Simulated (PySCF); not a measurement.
These are PBE-D3(BJ)/def2-TZVP // B3LYP-D3(BJ)/def2-TZVP (PySCF) values and carry that method's errors.

```python
import json, numpy as np
from pyscf import gto, dft
from fastk import lowrank_exchange
atoms = """
N      1.326870     0.617680     0.215490
C      0.305800    -0.224780    -0.372820
B     -1.018320     0.535160    -0.541880
C     -0.902750    -0.518840     0.547240
H      1.863090     1.106320    -0.489440
H      1.962830     0.095620     0.807980
H      0.607350    -1.056040    -1.010150
H     -1.613490     1.407620    -1.067430
H     -1.367730    -1.487910     0.390560
H     -0.848010    -0.235510     1.593460
"""
def scf(charge, spin, dm0=None):
    mol = gto.M(atom=atoms, basis='def2-tzvp', ecp={}, charge=charge, spin=spin, verbose=4, max_memory=5040)
    mf = dft.KS(mol, xc='pbe').density_fit(auxbasis="def2-universal-jkfit")
    mf.disp = 'd3bj'
    mf.grids.level = 3
    mf.conv_tol = 1e-8
    mf.max_cycle = 60
    mf.kernel(dm0)
    if not mf.converged:
        mf = mf.newton().run(mf.mo_coeff, mf.mo_occ).undo_soscf()
    return mf
mf = scf(0, 0)
lowrank_exchange(mf)  # same exchange matrices as the stock routine, built faster for response steps
e, occ = np.ravel(mf.mo_energy), np.ravel(mf.mo_occ)
ev = 27.211386245988
occupied, empty = np.sort(e[occ > 0]) * ev, np.sort(e[occ == 0]) * ev
print("highest occupied levels (eV):", np.round(occupied[-6:], 3))
print("lowest empty levels (eV):", np.round(empty[:6], 3))
res = dict(converged=bool(mf.converged), energy=mf.e_tot, dispersion=float(mf.get_dispersion()) if mf.do_disp() else 0.0, nlc=bool(mf.do_nlc()), nao=mf.mol.nao, cycles=mf.cycles,
           occupied=occupied[-8:].tolist(), empty=empty[:8].tolist(), dipole=mf.dip_moment().tolist(), s2=float(mf.spin_square()[0]),
           mulliken=mf.mulliken_pop(verbose=3)[1].tolist(), meta_lowdin=mf.mulliken_meta(verbose=3)[1].tolist())
mf.grids = dft.gen_grid.Grids(mf.mol).set(level=1).build()  # coarser grid for the response steps
for singlet, n in ((True, 6), (False, 3)):
    td = mf.TDA(); td.singlet = singlet; td.nstates = n; td.conv_tol = 1e-4; td.kernel(); td.analyze(verbose=3)
    res["singlets" if singlet else "triplets"] = dict(e=(td.e * ev).tolist(), converged=np.ravel(td.converged).tolist(), f=td.oscillator_strength().tolist() if singlet else None)
dm = mf.make_rdm1()
res["vertical"] = []
for charge, spin in [(1, 1)]:
    ion = scf(charge, spin, np.array([dm / 2, dm / 2]) if dm.ndim == 2 else dm.sum(0))
    res["vertical"].append(dict(charge=charge, spin=spin, energy=ion.e_tot, converged=bool(ion.converged), s2=float(ion.spin_square()[0]), homo=float(np.ravel(ion.mo_energy)[np.ravel(ion.mo_occ) > 0].max() * ev)))
json.dump(res, open("result.json", "w"))
```

Output (fastk is a local helper that only speeds up exchange builds; the second block of atomic charges is the meta-Löwdin one):

```
nuclear repulsion = 108.046540824614
number of shells = 68
number of NR pGTOs = 232
number of NR cGTOs = 160
basis = def2-tzvp
ecp = {}

******** <class 'pyscf.df.df_jk.DFRKS'> ********
method = DFRKS
initial guess = minao
damping factor = 0
level_shift factor = 0
DIIS = <class 'pyscf.scf.diis.CDIIS'>
diis_start_cycle = 1
diis_space = 8
diis_damp = 0
SCF conv_tol = 1e-08
SCF conv_tol_grad = None
SCF max_cycles = 60
direct_scf = False
XC library pyscf.dft.libxc version 7.1.2
    S. Lehtola, C. Steigemann, M. J. T. Oliveira, and M. A. L. Marques,  SoftwareX 7, 1–5 (2018)
XC functionals = pbe
    J. P. Perdew, K. Burke, and M. Ernzerhof,  Phys. Rev. Lett. 77, 3865 (1996)
    J. P. Perdew, K. Burke, and M. Ernzerhof,  Phys. Rev. Lett. 78, 1396 (1997)
    J. P. Perdew, K. Burke, and M. Ernzerhof,  Phys. Rev. Lett. 77, 3865 (1996)
    J. P. Perdew, K. Burke, and M. Ernzerhof,  Phys. Rev. Lett. 78, 1396 (1997)
radial grids:
    Treutler-Ahlrichs [JCP 102, 346 (1995); DOI:10.1063/1.469408] (M4) radial grids

becke partition: Becke, JCP 88, 2547 (1988); DOI:10.1063/1.454033
grids dens level: 3
symmetrized grids: False
small_rho_cutoff = 0
Initial guess from minao.
tot grids = 115032
Calc dispersion correction with DFTD3.
Parameters: xc=pbe, version=d3bj, atm=False
init E= -159.456177303638
  HOMO = -0.286052039532466  LUMO = -0.145160956390779  gap/eV = 3.83384
cycle= 1 E= -159.109079966995  delta_E= 0.347  |g|= 0.566  |ddm|= 2.27
  HOMO = -0.0935416187574063  LUMO = -0.0273377468795513  gap/eV = 1.80150
cycle= 2 E= -158.930611691484  delta_E= 0.178  |g|= 1.01  |ddm|= 2.46
  HOMO = -0.196687489246058  LUMO = -0.0762967686993274  gap/eV = 3.27600
cycle= 3 E= -159.190910266996  delta_E= -0.26  |g|= 0.0993  |ddm|= 1.97
  HOMO = -0.19247457264296  LUMO = -0.0856519406311929  gap/eV = 2.90679
cycle= 4 E= -159.192696230483  delta_E= -0.00179  |g|= 0.0573  |ddm|= 0.16
  HOMO = -0.194649050954141  LUMO = -0.0831510691654547  gap/eV = 3.03401
cycle= 5 E= -159.1934481085  delta_E= -0.000752  |g|= 0.0116  |ddm|= 0.0545
  HOMO = -0.194091749049985  LUMO = -0.0821110395983577  gap/eV = 3.04715
cycle= 6 E= -159.193479983888  delta_E= -3.19e-05  |g|= 0.00392  |ddm|= 0.0137
  HOMO = -0.194247047118614  LUMO = -0.0824779220678291  gap/eV = 3.04139
cycle= 7 E= -159.193484244383  delta_E= -4.26e-06  |g|= 0.00049  |ddm|= 0.00413
  HOMO = -0.194248040215516  LUMO = -0.0824455852848427  gap/eV = 3.04230
cycle= 8 E= -159.193484300406  delta_E= -5.6e-08  |g|= 0.000205  |ddm|= 0.000723
  HOMO = -0.194251402107007  LUMO = -0.0824508669093991  gap/eV = 3.04225
cycle= 9 E= -159.193484311104  delta_E= -1.07e-08  |g|= 7.64e-05  |ddm|= 0.000344
  HOMO = -0.194253881720082  LUMO = -0.0824557093024687  gap/eV = 3.04218
cycle= 10 E= -159.193484312479  delta_E= -1.37e-09  |g|= 1.28e-05  |ddm|= 6.51e-05
  HOMO = -0.194253256411436  LUMO = -0.0824542977370033  gap/eV = 3.04220
Extra cycle  E= -159.193484312436  delta_E= 4.32e-11  |g|= 1.88e-05  |ddm|= 3.82e-05
converged SCF energy = -159.193484312436
highest occupied levels (eV): [-11.423 -10.206  -9.275  -6.841  -6.277  -5.286]
lowest empty levels (eV): [-2.244  0.467  1.108  1.357  1.733  2.187]
Calc dispersion correction with DFTD3.
Parameters: xc=pbe, version=d3bj, atm=False
Dipole moment(X, Y, Z, Debye):  0.99631, -0.87480, -0.39060
 ** Mulliken atomic charges  **
charge of    0N =     -0.47347
charge of    1C =     -0.11926
charge of    2B =      0.03475
charge of    3C =     -0.26739
charge of    4H =      0.21794
charge of    5H =      0.21044
charge of    6H =      0.09433
charge of    7H =      0.05355
charge of    8H =      0.12590
charge of    9H =      0.12322
 ** Mulliken atomic charges  **
charge of    0N =     -0.49132
charge of    1C =     -0.11778
charge of    2B =      0.09381
charge of    3C =     -0.35696
charge of    4H =      0.22477
charge of    5H =      0.21962
charge of    6H =      0.10117
charge of    7H =      0.03455
charge of    8H =      0.14573
charge of    9H =      0.14640
tot grids = 35496

******** <class 'pyscf.tdscf.rks.TDA'> for <class 'pyscf.df.df_jk.DFRKS'> ********
nstates = 6 singlet
deg_eia_thresh = 1.000e-03
wfnsym = None
conv_tol = 0.0001
eigh lindep = 1e-12
eigh level_shift = 0
eigh max_cycle = 100

Excitation energies (eV)
[3.21944128 4.14092476 4.69686722 5.8228851  6.49181215 6.71091473]

** Singlet excitation energies and oscillator strengths **
Excited State   1:      3.21944 eV    385.11 nm  f=0.0057
Excited State   2:      4.14092 eV    299.41 nm  f=0.0002
Excited State   3:      4.69687 eV    263.97 nm  f=0.0037
Excited State   4:      5.82289 eV    212.93 nm  f=0.0174
Excited State   5:      6.49181 eV    190.99 nm  f=0.0191
Excited State   6:      6.71091 eV    184.75 nm  f=0.0538

******** <class 'pyscf.tdscf.rks.TDA'> for <class 'pyscf.df.df_jk.DFRKS'> ********
nstates = 3 triplet
deg_eia_thresh = 1.000e-03
wfnsym = None
conv_tol = 0.0001
eigh lindep = 1e-12
eigh level_shift = 0
eigh max_cycle = 100

Excitation energies (eV)
[2.75079556 3.76787966 4.34194679]

** Triplet excitation energies and oscillator strengths **
Excited State   1:      2.75080 eV    450.72 nm  f=0.0000
Excited State   2:      3.76788 eV    329.06 nm  f=0.0000
Excited State   3:      4.34195 eV    285.55 nm  f=0.0000

nuclear repulsion = 108.046540824614
number of shells = 68
number of NR pGTOs = 232
number of NR cGTOs = 160
basis = def2-tzvp
ecp = {}

******** <class 'pyscf.df.df_jk.DFUKS'> ********
method = DFUKS
initial guess = minao
damping factor = 0
level_shift factor = 0
DIIS = <class 'pyscf.scf.diis.CDIIS'>
diis_start_cycle = 1
diis_space = 8
diis_damp = 0
SCF conv_tol = 1e-08
SCF conv_tol_grad = None
SCF max_cycles = 60
direct_scf = False
number electrons alpha = 15  beta = 14
XC library pyscf.dft.libxc version 7.1.2
    S. Lehtola, C. Steigemann, M. J. T. Oliveira, and M. A. L. Marques,  SoftwareX 7, 1–5 (2018)
XC functionals = pbe
    J. P. Perdew, K. Burke, and M. Ernzerhof,  Phys. Rev. Lett. 77, 3865 (1996)
    J. P. Perdew, K. Burke, and M. Ernzerhof,  Phys. Rev. Lett. 78, 1396 (1997)
    J. P. Perdew, K. Burke, and M. Ernzerhof,  Phys. Rev. Lett. 77, 3865 (1996)
    J. P. Perdew, K. Burke, and M. Ernzerhof,  Phys. Rev. Lett. 78, 1396 (1997)
radial grids:
    Treutler-Ahlrichs [JCP 102, 346 (1995); DOI:10.1063/1.469408] (M4) radial grids

becke partition: Becke, JCP 88, 2547 (1988); DOI:10.1063/1.454033
grids dens level: 3
symmetrized grids: False
small_rho_cutoff = 0
tot grids = 115032
Calc dispersion correction with DFTD3.
Parameters: xc=pbe, version=d3bj, atm=False
init E= -159.193484312436
  alpha nocc = 15  HOMO = -0.194254671766583  LUMO = -0.0824565766437573
  beta  nocc = 14  HOMO = -0.23069316954877  LUMO = -0.194254671766586

WARN: HOMO -0.194254671766583 >= LUMO -0.194254671766586

cycle= 1 E= -158.825387493176  delta_E= 0.368  |g|= 0.29  |ddm|= 0.601
  alpha nocc = 15  HOMO = -0.516601887091209  LUMO = -0.346178347346475
  beta  nocc = 14  HOMO = -0.530325697449513  LUMO = -0.500412286666815
  HOMO = -0.516601887091  LUMO = -0.500412286667  gap/eV = 0.44054
cycle= 2 E= -158.613917188555  delta_E= 0.211  |g|= 0.73  |ddm|= 0.855
  alpha nocc = 15  HOMO = -0.498157503574866  LUMO = -0.339620647827786
  beta  nocc = 14  HOMO = -0.503169693946186  LUMO = -0.462438086633876
  HOMO = -0.498157503575  LUMO = -0.462438086634  gap/eV = 0.97197
cycle= 3 E= -158.848706906172  delta_E= -0.235  |g|= 0.215  |ddm|= 0.581
  alpha nocc = 15  HOMO = -0.473042755591296  LUMO = -0.311255711513205
  beta  nocc = 14  HOMO = -0.477933180640491  LUMO = -0.443843403517967
  HOMO = -0.473042755591  LUMO = -0.443843403518  gap/eV = 0.79455
cycle= 4 E= -158.868955735205  delta_E= -0.0202  |g|= 0.116  |ddm|= 0.279
  alpha nocc = 15  HOMO = -0.473898859823356  LUMO = -0.314292457038086
  beta  nocc = 14  HOMO = -0.478256009952745  LUMO = -0.43938074219473
  HOMO = -0.473898859823  LUMO = -0.439380742195  gap/eV = 0.93929
cycle= 5 E= -158.876344282159  delta_E= -0.00739  |g|= 0.042  |ddm|= 0.13
  alpha nocc = 15  HOMO = -0.472465110221083  LUMO = -0.311694516151904
  beta  nocc = 14  HOMO = -0.475416792827351  LUMO = -0.438220764541075
  HOMO = -0.472465110221  LUMO = -0.438220764541  gap/eV = 0.93184
cycle= 6 E= -158.877248600195  delta_E= -0.000904  |g|= 0.00924  |ddm|= 0.0385
  alpha nocc = 15  HOMO = -0.472518723578971  LUMO = -0.311306611151274
  beta  nocc = 14  HOMO = -0.475695788365105  LUMO = -0.438361318874179
  HOMO = -0.472518723579  LUMO = -0.438361318874  gap/eV = 0.92947
cycle= 7 E= -158.877295693907  delta_E= -4.71e-05  |g|= 0.00406  |ddm|= 0.0136
  alpha nocc = 15  HOMO = -0.472681181029008  LUMO = -0.311683005288138
  beta  nocc = 14  HOMO = -0.475686513062676  LUMO = -0.438355074847941
  HOMO = -0.472681181029  LUMO = -0.438355074848  gap/eV = 0.93406
cycle= 8 E= -158.87730737242  delta_E= -1.17e-05  |g|= 0.0009  |ddm|= 0.00427
  alpha nocc = 15  HOMO = -0.472692903418089  LUMO = -0.311602002611444
  beta  nocc = 14  HOMO = -0.475753340861434  LUMO = -0.438340505606273
  HOMO = -0.472692903418  LUMO = -0.438340505606  gap/eV = 0.93478
cycle= 9 E= -158.877307753486  delta_E= -3.81e-07  |g|= 0.000293  |ddm|= 0.000819
  alpha nocc = 15  HOMO = -0.47269810194474  LUMO = -0.311620286828843
  beta  nocc = 14  HOMO = -0.475746484829525  LUMO = -0.43832985767374
  HOMO = -0.472698101945  LUMO = -0.438329857674  gap/eV = 0.93521
cycle= 10 E= -158.877307806513  delta_E= -5.3e-08  |g|= 4.28e-05  |ddm|= 0.000266
  alpha nocc = 15  HOMO = -0.472699312166711  LUMO = -0.311617825501212
  beta  nocc = 14  HOMO = -0.475746028996438  LUMO = -0.438327116999734
  HOMO = -0.472699312167  LUMO = -0.438327117  gap/eV = 0.93532
cycle= 11 E= -158.877307807683  delta_E= -1.17e-09  |g|= 8.04e-06  |ddm|= 5.41e-05
  alpha nocc = 15  HOMO = -0.47270036518572  LUMO = -0.3116185857295
  beta  nocc = 14  HOMO = -0.475747199723033  LUMO = -0.438327959406822
  HOMO = -0.472700365186  LUMO = -0.438327959407  gap/eV = 0.93532
Extra cycle  E= -158.877307807704  delta_E= -2.16e-11  |g|= 7.82e-06  |ddm|= 1.71e-05
converged SCF energy = -158.877307807704  <S^2> = 0.75237936  2S+1 = 2.0023779
```

Cost: roughly 40 core-seconds.
